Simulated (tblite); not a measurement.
Level: GFN2-xTB in tblite, geometry and Hessian alike; calculated harmonic values, unscaled, isolated species. Against measured fundamentals such values can be off by several per cent, at times by over 20. Modes of hydrogen on phosphorus and silicon can be 10 to 20 % off. One conformer each. Thermal functions are those of the rigid rotor and harmonic oscillator, without mixing of conformers.

Task: Order these by their heat capacity Cp at 298.15 K, highest first (cal/(mol K)).
A. `CP(C)c1ccccc1[PH3+]`
B. `N#CCCP1C=CCC=C1`
C. `CCn1nnc([SiH3])c1C`
D. `C(=O)C(C)(C)[SiH2][SiH2]SC`
E. `CN1CC[Si@]1(N)CC#N`

Result: D (53.6), A (47.8), E (43.2), C (41.3), B (40.8).

| SMILES | atoms | mass (u) | symmetry number | modes under 300 cm⁻¹ | ZPE (kcal/mol) | S translation (cal/(mol K)) | S rotation | S vibration | S | Cp |
| --- | --- | --- | --- | --- | --- | --- | --- | --- | --- | --- |
| CS[SiH2][SiH2]C(C)(C)C=O | 23 | 178.03 | 1 | 13 | 108.3 | 41.5 | 30.7 | 50.8 | 122.9 | 53.6 |
| CP(C)c1ccccc1[PH3+] | 23 | 171.05 | 1 | 9 | 112.3 | 41.3 | 30.5 | 36.2 | 108.1 | 47.8 |
| CN1CC[Si@]1(N)CC#N | 20 | 141.07 | 1 | 10 | 100.0 | 40.8 | 29.6 | 37.7 | 108.0 | 43.2 |
| CCn1nnc([SiH3])c1C | 20 | 141.07 | 1 | 9 | 96.7 | 40.8 | 29.6 | 34.2 | 104.5 | 41.3 |
| N#CCCP1C=CCC=C1 | 20 | 151.06 | 1 | 7 | 97.8 | 41.0 | 29.9 | 31.4 | 102.2 | 40.8 |

Entropies and Cp are for 298.15 K and 1 bar.

Timing: 4 of the runs behind this (GFN2-xTB harmonic vibrations; inputs of 20 to 23 atoms) took 1 to 5.1 s of wall time each, on one thread of various Arm Neoverse and Intel Xeon processors. The hosts were shared, so the times are rough.
